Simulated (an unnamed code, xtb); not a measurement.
CHF3Si2+: which of two isomers lies lower

Structure X is the doublet with the links of `F/[Si+]=C/[Si](F)F` and structure Y is the doublet with the links of `F/[Si+]=C\[Si](F)F`. Both are isolated ions in the gas phase, relaxed with PBE0-D3(BJ)/def2-SVP; the shapes shown needn't be the lowest conformers.

X (Å):

```xyz
7

C    -1.9986   -0.0707   -0.8382
F    -0.0810   -0.2658   -2.9787
F    -3.9569    0.0773    1.3204
F    -2.4530    2.1716    0.9258
Si   -0.7106    0.6074   -1.8131
Si   -2.8064    0.7103    0.4643
H    -2.3044   -1.0963   -1.1013
```

Y (Å):

| atom | x (Å) | y (Å) | z (Å) |
| --- | --- | --- | --- |
| C | -1.3806 | 1.4784 | -0.0342 |
| F | -1.3482 | -1.1377 | 1.1815 |
| F | -3.2924 | -0.2798 | -1.3247 |
| F | -3.1439 | 2.1474 | -2.2607 |
| Si | -0.7669 | 0.3427 | 1.1466 |
| Si | -2.5989 | 1.1246 | -1.2033 |
| H | -0.9562 | 2.4916 | -0.0287 |

Runs give these differences E(Y) − E(X): GFN2-xTB −0.34 kcal/mol; HF/STO-3G −0.70 kcal/mol (at GFN2-xTB geometries); r2SCAN-D4/def2-SVP −1.31 kcal/mol (at GFN2-xTB geometries).

Task: Estimate E(Y) − E(X) at the level CCSD(T)/def2-SVP + ΔMP2/def2-TZVPP.

Result: Too close to call at this level: CCSD(T)/def2-SVP + ΔMP2/def2-TZVPP gives E(Y) − E(X) = −0.67 kcal/mol.

How the difference moves with the method:

```csv
level,geometry,E(Y) − E(X) (kcal/mol),departure from the last row (kcal/mol),"job, with rough time for the two"
GFN2-xTB,GFN2-xTB,−0.34,+0.33,optimisation
HF/STO-3G,GFN2-xTB,−0.70,−0.03,"single point, 2.5 s"
r2SCAN-D4/def2-SVP,GFN2-xTB,−1.31,−0.64,"single point, 7.2 s"
PBE0-D3(BJ)/def2-SVP,PBE0-D3(BJ)/def2-SVP,−1.06,−0.39,"optimisation, 77 s"
HF/def2-SVP,PBE0-D3(BJ)/def2-SVP,−1.06,−0.39,part of the CCSD(T) run
MP2/def2-SVP,PBE0-D3(BJ)/def2-SVP,−0.96,−0.29,part of the CCSD(T) run
CCSD(T)/def2-SVP,PBE0-D3(BJ)/def2-SVP,−0.98,−0.31,single point
CCSD(T)/def2-SVP + ΔMP2/def2-TZVPP,PBE0-D3(BJ)/def2-SVP,−0.67,,"single point, 85 s"
```

As drawn, both hold the same kinds of bond in the same numbers.

The largest departure from CCSD(T)/def2-SVP + ΔMP2/def2-TZVPP is that of r2SCAN-D4/def2-SVP, 0.64 kcal/mol. The last row adds to CCSD(T) the change of the MP2 difference between the two basis sets, here +0.31 kcal/mol.

With harmonic frequencies from PBE0-D3(BJ)/def2-SVP (ideal gas, rigid rotor, one conformer each, 298.15 K, 1 atm): on the last row, ΔE + ΔZPE = −0.44, ΔH = −0.50, ΔG = −0.44 kcal/mol.

Open shells are spin-unrestricted. The correlated steps freeze 14 core orbitals. Programs: unnamed code, xtb 6.7.1; the last row on 2 threads of Intel(R) Xeon(R) Platinum 8259CL CPU @ 2.50GHz (Skylake/Cascade Lake) on a shared host.

Wall-clock times with 7 atoms in the input: unnamed code (12 runs), 1.2 s to 1.9 min each. They ran on 2 threads of Intel Xeon Platinum 8259CL (Skylake/Cascade Lake). The machines were shared, so the times are rough. The unnamed code was a development build.
